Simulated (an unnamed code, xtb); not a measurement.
One start, two levels: H6O3Si2 (intended: SMILES O[Si](O)(O)[SiH3]), H8 moved onto Si2.

```xyz
11

O      1.7034     0.3142     1.3466
Si     0.3707    -0.4642     0.5957
O      0.9072    -1.9147    -0.1498
O     -0.8179    -0.8304     1.7796
Si    -0.5046     0.8914    -0.9513
H      1.3143     1.1135     1.7831
H      0.0956    -2.2992    -0.5673
H     -0.9819    -0.3701     0.0281
H     -0.9574     2.1344    -0.3095
H      0.5169     1.2020    -1.9622
H     -1.6464     0.2233    -1.5930
```
Charge 0, spin multiplicity 1.

With GFN2-xTB in xtb 6.7.1 the first stationary point (minimum of the loosely bound pieces) lies 454.1 kJ/mol below the start; it ends as a complex of H2O3Si + H4Si (closest contact Si2···H8 3.0 Å), SMILES O=[Si](O)O.[SiH4]; point group C1.

What does B3LYP (VWN5)/def2-TZVP, restricted (unnamed code) give from the same start?

A different structure: the first stationary point (minimum) lies 476.1 kJ/mol below the start; the intended bonds are there; point group C1.
Bond lengths (Å): O1–Si2 1.642, O1–H6 0.963, Si2–O3 1.645, Si2–O4 1.654, Si2–Si5 2.347, O3–H7 0.961, O4–H8 0.961, Si5–H9 1.486, Si5–H10 1.483, Si5–H11 1.485; angles (°): Si2–O1–H6 118.3, O1–Si2–O3 108.7, O1–Si2–O4 113.4, O1–Si2–Si5 105.3, O3–Si2–O4 104.2, O3–Si2–Si5 113.4, O4–Si2–Si5 112.0, Si2–O3–H7 117.2, Si2–O4–H8 118.7, Si2–Si5–H9 110.5, Si2–Si5–H10 111.4, Si2–Si5–H11 109.8, H9–Si5–H10 108.6, H9–Si5–H11 107.9 (the first ones only). GFN2-xTB: Distances between the pieces and their soft modes are only loosely converged. Bonds are judged by distance (1.2 times the sum of covalent radii, 1.32 for bridging hydrogen, 1.5 where pieces are held stiffly; atoms across a flat four-ring of two O, N, S or halogen bridges, and doubly bridged s-block atoms, are not joined).
